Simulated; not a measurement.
Results of a calculation; reference values are marked as such.
Problem. The mean radii <r> (bohr) of the occupied orbitals of an atom or ion are listed with their occupations. Code: a radial shooting solver on a logarithmic mesh with Libxc functionals. Model: scalar-relativistic Kohn-Sham, HCTH/407, spin-polarised, spherical densities, finite nucleus; Fermi nuclear charge, rms radius of each element as measured or else 0.836 A^(1/3) + 0.57 fm.

| orbital | occ. | <r> |
|---|---|---|
| 1s up | 1 | 0.01162 |
| 1s down | 1 | 0.01162 |
| 2s up | 1 | 0.04871 |
| 2s down | 1 | 0.04871 |
| 2p up | 3 | 0.04691 |
| 2p down | 3 | 0.04691 |
| 3s up | 1 | 0.1261 |
| 3s down | 1 | 0.1261 |
| 3p up | 3 | 0.1328 |
| 3p down | 3 | 0.1328 |
| 3d up | 5 | 0.1215 |
| 3d down | 5 | 0.1215 |
| 4s up | 1 | 0.2702 |
| 4s down | 1 | 0.2702 |
| 4p up | 3 | 0.2958 |
| 4p down | 3 | 0.2958 |
| 4d up | 5 | 0.3053 |
| 4d down | 5 | 0.3053 |
| 4f up | 7 | 0.2940 |
| 4f down | 7 | 0.2940 |
| 5s up | 1 | 0.5451 |
| 5s down | 1 | 0.5451 |
| 5p up | 3 | 0.6205 |
| 5p down | 3 | 0.6205 |
| 5d up | 5 | 0.7148 |
| 5d down | 5 | 0.7148 |
| 6s up | 1 | 1.204 |
| 6s down | 1 | 1.203 |
| 6p up | 3 | 1.555 |
| 6p down | 3 | 1.554 |
| 5f up | 7 | 1.044 |
| 5f down | 7 | 1.046 |
| 7s up | 1 | 3.379 |

Name the element and its charge. Open shells, if any, are filled with parallel spins first.

Solution. Z = 102, nobelium, charge +1: No+ in [Rn] 5f14 7s1. The 1s radius gives Z: for a bare nucleus <r> = (2 gamma + 1)/(2Z) with gamma = sqrt(1 - (Z/c)^2), 0.01145 bohr for Z = 102, and screening makes it slightly larger (0.01162 here). The occupations add up to 101, and the charge is Z minus that.

The run behind this took 0.66 s (wall time) on one thread (processor not recorded).
